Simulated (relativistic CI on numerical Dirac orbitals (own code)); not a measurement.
Energy levels of Th⁴⁴⁺

Calculated at this level of theory: Dirac-Coulomb-Breit CI, orbitals from a KLI potential per configuration, a model potential for QED, unscaled Slater integrals (own radial code, finite nucleus).

Configuration list (outside the closed core [Ar] 3d10): 4s2 4p6 4d10, 4s2 4p6 4d9 4f, 4s2 4p5 4d10 4f, 4s 4p6 4d10 4f, 4s2 4p6 4d9 5s, 4s2 4p6 4d9 5p, 4s2 4p6 4d9 5d, 4s2 4p5 4d10 5s, 4p6 4d10 4f2, 4p6 4d9 4f3, 4p5 4d10 4f3, 4p6 4d9 4f2 5s, 4p6 4d9 4f2 5p, 4p6 4d9 4f2 5d. Double excitations out of closed p, d and f shells are left out; levels of such configurations are missing from the list, as are those of other unlisted configurations, and high levels can miss mixing partners. These lack a partner that the ground configuration has and come out too high: 4s2 4p5 4d10 5s.

```tsv
No.	Configuration	Term	J	E (Ry)	%	Next component (%)	Landé g	jj configuration (%)
1	4s2 4p6 4d10	1S	0	0.0000	100			closed (100)
2	4s2 4p6 4d9 4f	3P°	0	19.7438	100			4d5/2^5 4f5/2 (100)
3	4s2 4p6 4d9 4f	3P°	1	20.0511	76	24 3D°	1.253	4d5/2^5 4f5/2 (92)
4	4s2 4p6 4d9 4f	3H°	5	20.4406	56	40 1H°	1.020	4d5/2^5 4f5/2 (100)
5	4s2 4p6 4d9 4f	3D°	2	20.5071	53	22 3F°	1.116	4d5/2^5 4f5/2 (95)
6	4s2 4p6 4d9 4f	3F°	3	20.7851	57	20 3D°	1.069	4d5/2^5 4f5/2 (96)
7	4s2 4p6 4d9 4f	3G°	4	20.8516	49	24 1G°	1.021	4d5/2^5 4f5/2 (99)
8	4s2 4p6 4d9 4f	3H°	6	21.2437	100		1.161	4d5/2^5 4f7/2 (100)
9	4s2 4p6 4d9 4f	1D°	2	21.3472	51	31 3P°	1.091	4d5/2^5 4f7/2 (94)
10	4s2 4p6 4d9 4f	3F°	4	21.7405	66	31 1G°	1.151	4d5/2^5 4f7/2 (99)
11	4s2 4p6 4d9 4f	3G°	5	21.9149	81	18 1H°	1.156	4d5/2^5 4f7/2 (100)
12	4s2 4p6 4d9 4f	3D°	3	21.9926	46	43 1F°	1.118	4d5/2^5 4f7/2 (95)
13	4s2 4p6 4d9 4f	3D°	1	22.4964	71	22 3P°	0.755	4d5/2^5 4f7/2 (59)
14	4s2 4p6 4d9 4f	3H°	4	23.8767	80	16 1G°	0.835	4d3/2^3 4d5/2^6 4f5/2 (99)
15	4s2 4p6 4d9 4f	3F°	2	24.0734	45	44 1D°	0.900	4d3/2^3 4d5/2^6 4f5/2 (95)
16	4s2 4p6 4d9 4f	3G°	3	24.5903	70	25 1F°	0.823	4d3/2^3 4d5/2^6 4f5/2 (98)
17	4s2 4p6 4d9 4f	3D°	2	24.7302	46	36 3P°	1.203	4d3/2^3 4d5/2^6 4f7/2 (94)
18	4s2 4p6 4d9 4f	3H°	5	25.0183	43	42 1H°	1.039	4d3/2^3 4d5/2^6 4f7/2 (100)
19	4s2 4p6 4d9 4f	3F°	3	25.3114	38	34 3D°	1.132	4d3/2^3 4d5/2^6 4f7/2 (98)
20	4s2 4p6 4d9 4f	3G°	4	25.4026	47	30 1G°	1.067	4d3/2^3 4d5/2^6 4f7/2 (99)
21	4s2 4p6 4d9 4f	1P°	1	27.6504	93	5 3D°	0.975	4d3/2^3 4d5/2^6 4f5/2 (66)
22	4s2 4p5 4d10 4f	3D	1	42.2466	100		0.494	4p3/2^3 4f5/2 (100)
23	4s2 4p5 4d10 4f	3D	2	42.7043	66	34 3F	0.989	4p3/2^3 4f5/2 (89)
24	4s2 4p5 4d10 4f	3G	4	42.7084	56	40 1G	1.031	4p3/2^3 4f5/2 (100)
25	4s2 4p5 4d10 4f	3F	3	43.0154	53	23 3G	1.002	4p3/2^3 4f5/2 (99)
26	4s2 4p5 4d10 4f	3G	5	43.4873	100		1.194	4p3/2^3 4f7/2 (100)
27	4s2 4p5 4d10 4f	1F	3	43.8075	47	41 3D	1.128	4p3/2^3 4f7/2 (99)
28	4s2 4p5 4d10 4f	3F	4	44.1331	70	26 1G	1.171	4p3/2^3 4f7/2 (100)
29	4s2 4p5 4d10 4f	1D	2	44.3239	64	21 3F	0.948	4p3/2^3 4f7/2 (89)
30	4s2 4p6 4d9 5s	3D	3	51.9638	100		1.327	4d5/2^5 5s (100)
31	4s2 4p6 4d9 5s	1D	2	52.0736	58	42 3D	1.064	4d5/2^5 5s (100)
32	4s2 4p6 4d9 5s	3D	1	55.5192	100		0.491	4d3/2^3 4d5/2^6 5s (100)
33	4s2 4p6 4d9 5s	3D	2	55.5906	57	42 1D	1.089	4d3/2^3 4d5/2^6 5s (100)
34	4s2 4p6 4d9 5p	3P°	2	57.1489	52	33 3D°	1.298	4d5/2^5 5p1/2 (100)
35	4s2 4p6 4d9 5p	3F°	3	57.2352	46	33 1F°	1.102	4d5/2^5 5p1/2 (100)
36	4s2 4p5 4d10 4f	3G	3	60.4645	72	20 1F	0.822	4p1/2 4p3/2^4 4f5/2 (100)
37	4s2 4p6 4d9 5p	3F°	2	60.7310	77	18 1D°	0.755	4d3/2^3 4d5/2^6 5p1/2 (100)
38	4s2 4p6 4d9 5p	3D°	1	60.9046	49	31 1P°	0.845	4d3/2^3 4d5/2^6 5p1/2 (100)
39	4s2 4p5 4d10 4f	3F	2	61.0764	44	36 1D	0.879	4p1/2 4p3/2^4 4f5/2 (100)
40	4s2 4p5 4d10 4f	3D	3	61.4892	52	32 3F	1.190	4p1/2 4p3/2^4 4f7/2 (100)
41	4s2 4p5 4d10 4f	3G	4	61.6444	40	34 1G	1.079	4p1/2 4p3/2^4 4f7/2 (100)
42	4s2 4p6 4d9 5p	3F°	4	64.1805	100		1.245	4d5/2^5 5p3/2 (100)
43	4s2 4p6 4d9 5p	1D°	2	64.2637	49	39 3P°	1.197	4d5/2^5 5p3/2 (99)
44	4s2 4p6 4d9 5p	1P°	1	64.2841	60	33 3P°	1.127	4d5/2^5 5p3/2 (99)
45	4s2 4p6 4d9 5p	3D°	3	64.4615	72	26 1F°	1.235	4d5/2^5 5p3/2 (100)
46	4s2 4p6 4d9 5p	3P°	0	67.5241	100			4d3/2^3 4d5/2^6 5p3/2 (100)
47	4s2 4p6 4d9 5p	3P°	1	67.7878	47	45 3D°	1.005	4d3/2^3 4d5/2^6 5p3/2 (99)
48	4s2 4p6 4d9 5p	3F°	3	67.8143	53	40 1F°	1.063	4d3/2^3 4d5/2^6 5p3/2 (100)
49	4s2 4p6 4d9 5p	3D°	2	67.9642	54	22 1D°	1.059	4d3/2^3 4d5/2^6 5p3/2 (100)
50	4s2 4p6 4d9 5d	3P	1	72.1057	46	42 3S	1.594	4d5/2^5 5d3/2 (98)
51	4s 4p6 4d10 4f	3F°	2	72.1665	100		0.660	4s 4f5/2 (100)
52	4s2 4p6 4d9 5d	3G	4	72.2985	51	41 1G	1.040	4d5/2^5 5d3/2 (100)
53	4s 4p6 4d10 4f	3F°	3	72.3353	79	21 1F°	1.059	4s 4f5/2 (94)
54	4s2 4p6 4d9 5d	3D	2	72.3892	50	30 3P	1.189	4d5/2^5 5d3/2 (100)
55	4s2 4p6 4d9 5d	3F	3	72.4953	49	22 1F	1.083	4d5/2^5 5d3/2 (100)
56	4s 4p6 4d10 4f	3F°	4	73.1638	100		1.244	4s 4f7/2 (100)
57	4s 4p6 4d10 4f	1F°	3	73.5626	79	21 3F°	1.012	4s 4f7/2 (94)
58	4s2 4p6 4d9 5d	1P	1	73.5991	56	24 3S	1.142	4d5/2^5 5d5/2 (98)
59	4s2 4p6 4d9 5d	3G	5	73.6613	100		1.195	4d5/2^5 5d5/2 (100)
60	4s2 4p6 4d9 5d	3D	3	73.8630	61	36 1F	1.189	4d5/2^5 5d5/2 (100)
61	4s2 4p6 4d9 5d	1D	2	73.8878	48	43 3P	1.180	4d5/2^5 5d5/2 (99)
62	4s2 4p6 4d9 5d	3F	4	73.9482	81	19 1G	1.198	4d5/2^5 5d5/2 (100)
63	4s2 4p5 4d10 5s	3P°	2	74.1784	99	1 4s2 4p6 4d9 5p 3P°	1.494	4p3/2^3 5s (99)
64	4s2 4p5 4d10 5s	1P°	1	74.3385	66	34 3P°	1.162	4p3/2^3 5s (99)
65	4s2 4p6 4d9 5d	3P	0	74.5803	87	13 1S		4d5/2^5 5d5/2 (76)
66	4s2 4p6 4d9 5d	3D	1	75.8361	52	39 1P	0.823	4d3/2^3 4d5/2^6 5d3/2 (99)
67	4s2 4p6 4d9 5d	3G	3	75.8374	82	17 1F	0.792	4d3/2^3 4d5/2^6 5d3/2 (100)
68	4s2 4p6 4d9 5d	3F	2	76.1089	65	30 1D	0.798	4d3/2^3 4d5/2^6 5d3/2 (100)
69	4s2 4p6 4d9 5d	3P	1	77.1482	52	25 3S	1.422	4d3/2^3 4d5/2^6 5d5/2 (99)
70	4s2 4p6 4d9 5d	3G	4	77.2970	48	40 1G	1.048	4d3/2^3 4d5/2^6 5d5/2 (100)
```

Energies count from the lowest computed level; ° marks odd parity. Filled j subshells are mostly left out of the jj labels.

The mean weight of the leading LS term, summed over parents, in these 70 levels is 66 %, and that of the leading jj configuration (from the same eigenvectors) 97 %, so jj coupling describes them better and the LS labels are nominal.

At this charge energies of transitions that change n are usually good to better than 1 %, and those within a shell (Δn = 0) to a few per cent.

LS names give the leading component of a level, which can be under half, so a name can repeat, a term be missing and a line seem to break the LS rules.

Timing: the calculation behind this took 1.9 s of wall time on one thread of Arm Neoverse V1. The host was shared with other jobs, which can slow a run.
